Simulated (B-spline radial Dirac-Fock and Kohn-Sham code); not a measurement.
# X-ray scattering factor of Am¹⁸⁺

System: the Am¹⁸⁺ ion, configuration [Xe] 4f14 5d9.

The computed values come from a B-spline atomic structure program: Dirac-Fock densities. f₀ is the Fourier transform of the spherical electron density, S the Waller-Hartree incoherent function, and s = sin θ/λ.

```tsv
s (Å⁻¹)	f₀	S
0	77.000	0.000
0.05	76.736	0.219
0.1	75.954	0.859
0.15	74.688	1.866
0.2	72.987	3.164
0.25	70.918	4.668
0.3	68.556	6.297
0.35	65.981	7.983
0.4	63.272	9.679
0.45	60.503	11.357
0.5	57.740	13.003
0.6	52.434	16.202
0.7	47.644	19.290
0.8	43.476	22.262
0.9	39.904	25.079
1	36.833	27.692
1.1	34.148	30.075
1.2	31.749	32.229
1.4	27.547	35.958
1.6	23.968	39.154
1.8	20.989	42.027
2	18.616	44.676
2.5	14.863	50.518
3	12.751	55.245
3.5	11.023	58.836
4	9.383	61.526
5	6.799	65.315
6	5.386	67.939
```

f₀ starts at the number of electrons, 77, and has fallen to half at s ≈ 0.95 Å⁻¹. The sum of ⟨r²⟩ over the electrons is 14.39 bohr².
